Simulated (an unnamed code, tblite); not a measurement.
Removing an electron: AlEt2(iBu) (C8H19Al). Total charge 0; singlet. Geometry: PBE-D4/def2-SVP. The unnamed code, gas phase; energy differences of separate SCF runs; the oxidised species was run as a doublet alone.

```xyz
28

Al    0.3871   -0.3685   -0.0384
C    -0.7898   -1.8843   -0.5500
C    -0.3908   -2.7107   -1.7825
H    -1.8031   -1.4386   -0.7038
H    -0.9294   -2.5412    0.3396
H    -1.1491   -3.4774   -2.0535
H    -0.2441   -2.0730   -2.6801
H     0.5657   -3.2520   -1.6239
C     1.7531    0.2719   -1.3330
C     2.9254   -0.7020   -1.5691
H     2.1409    1.2619   -1.0044
H     1.2373    0.4650   -2.3028
H     3.6527   -0.3216   -2.3195
H     3.5040   -0.8927   -0.6396
H     2.5773   -1.6902   -1.9373
C     0.2121    0.4925    1.7534
C    -0.9063    1.5575    1.8487
C    -2.3019    0.9239    1.7834
C    -0.7435    2.6315    0.7645
H     1.1918    0.9674    1.9898
H     0.0532   -0.2839    2.5359
H    -0.8271    2.0721    2.8356
H    -2.4714    0.4201    0.8059
H    -3.1018    1.6835    1.9055
H    -2.4374    0.1574    2.5736
H    -0.8596    2.1923   -0.2552
H     0.2591    3.1046    0.8021
H    -1.5044    3.4343    0.8550
```

The xTB rows come from tblite.

```json
{"level": "GFN1-xTB", "−HOMO (eV)": "10.50", "vertical IE (eV)": "12.92", "−LUMO (eV)": "5.72", "HOMO–LUMO gap (eV)": "4.78"}
{"level": "GFN2-xTB", "−HOMO (eV)": "9.49", "vertical IE (eV)": "11.92", "−LUMO (eV)": "5.26", "HOMO–LUMO gap (eV)": "4.23"}
{"level": "r2SCANh-D4/def2-TZVP", "−HOMO (eV)": "6.31", "vertical IE (eV)": "8.44", "−LUMO (eV)": "0.85", "HOMO–LUMO gap (eV)": "5.47"}
{"level": "PBE0-D4/def2-TZVP", "−HOMO (eV)": "6.84", "vertical IE (eV)": "8.58", "−LUMO (eV)": "0.61", "HOMO–LUMO gap (eV)": "6.24"}
```

Relaxing the oxidised species (PBE-D4/def2-SVP) changes its energy by -0.62 eV at PBE0-D4/def2-TZVP, so the adiabatic ionisation energy to this nearest minimum is 7.95 eV.  Run but left out: PBE-D4/def2-TZVP (charge +1 doublet: an occupied level 0.33 eV above an empty one).  Raw xTB energy differences between charge states are shifted by several eV; the methods need an empirical correction for them.

Wall time of the runs with 28 atoms in the input: r2SCANh-D4/def2-TZVP single point in the unnamed code (2 runs), 3.9 to 18 s each on one NVIDIA H100 GPU, with 2 threads; PBE0-D4/def2-TZVP single point in the unnamed code (3 runs), 8.5 to 22 s each on one NVIDIA H100 GPU, with 2 threads. They ran on 2 threads of AMD EPYC 7R13, plus one NVIDIA H100 GPU. The hosts and some GPUs were shared, so the times are rough. The unnamed code was a development build.
